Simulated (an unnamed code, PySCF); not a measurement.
In(H)(F)2(OMe2) (C2H7F2InO), SMILES O(C)C.[F][InH][F] (of its parts, which are bonded in the computed structure), neutral, multiplicity 1. Atoms are numbered in the order given.

```xyz
13

In    -0.1541    -0.7879     0.1980
H      0.1677    -2.2368    -0.6311
F      1.0149    -0.0621     1.6113
F     -1.9509     0.0054     0.4086
C      1.8526     1.3016    -1.0794
O      0.4667     1.0042    -1.0904
C     -0.3700     2.1483    -0.9590
H      2.1633     1.6534    -0.0831
H      2.3931     0.3765    -1.3208
H      2.0784     2.0586    -1.8474
H     -0.3195     2.7502    -1.8804
H     -0.0533     2.7565    -0.0959
H     -1.3861     1.7762    -0.7791
```

Geometry: PBE0-D3(BJ)/def2-SVP. The def2 effective core potentials stand for the cores of In; spin–orbit coupling is left out.

Two levels are set side by side: PBE-D3(BJ)/def2-SVP (unnamed code) and PBE0-D3(BJ)/def2-SVP (unnamed code). Each level has its own optimised geometry; the coordinates shown are those of the second. Frequencies come from the Hessian of PySCF at each geometry. Differences are taken from unrounded values.

```tsv
quantity	PBE0-D3(BJ)
mean bond length (Å)	1.449
bond In1–F3 (Å)	1.972
bond In1–F4 (Å)	1.975
bond In1–O6 (Å)	2.293
bond C5–O6 (Å)	1.417
bond O6–C7 (Å)	1.423
bond In1–H2 (Å)	1.700
bond C5–H8 (Å)	1.101
bond C5–H9 (Å)	1.098
bond C5–H10 (Å)	1.102
bond C7–H11 (Å)	1.102
bond C7–H12 (Å)	1.102
bond C7–H13 (Å)	1.097
highest harmonic wavenumber (cm⁻¹)	3204
mean harmonic wavenumber (cm⁻¹)	1223
zero-point energy (kcal/mol)	57.68
```

Q: What does PBE-D3(BJ) give, and how far is it from PBE0-D3(BJ)? (The exact figures need the calculation; the answer reports its results.)

A: 
```tsv
quantity	PBE-D3(BJ)	PBE-D3(BJ) minus PBE0-D3(BJ)
mean bond length (Å)	1.464	0.015
bond In1–F3 (Å)	1.995	0.023
bond In1–F4 (Å)	1.996	0.020
bond In1–O6 (Å)	2.335	0.043
bond C5–O6 (Å)	1.434	0.016
bond O6–C7 (Å)	1.440	0.017
bond In1–H2 (Å)	1.713	0.012
bond C5–H8 (Å)	1.110	0.009
bond C5–H9 (Å)	1.107	0.009
bond C5–H10 (Å)	1.110	0.009
bond C7–H11 (Å)	1.110	0.009
bond C7–H12 (Å)	1.111	0.009
bond C7–H13 (Å)	1.106	0.009
highest harmonic wavenumber (cm⁻¹)	3102	-102
mean harmonic wavenumber (cm⁻¹)	1179	-44
zero-point energy (kcal/mol)	55.62	-2.06
```

Exact exchange shortens and stiffens bonds; PBE has none. Differences between two approximate levels are no errors against the true value.
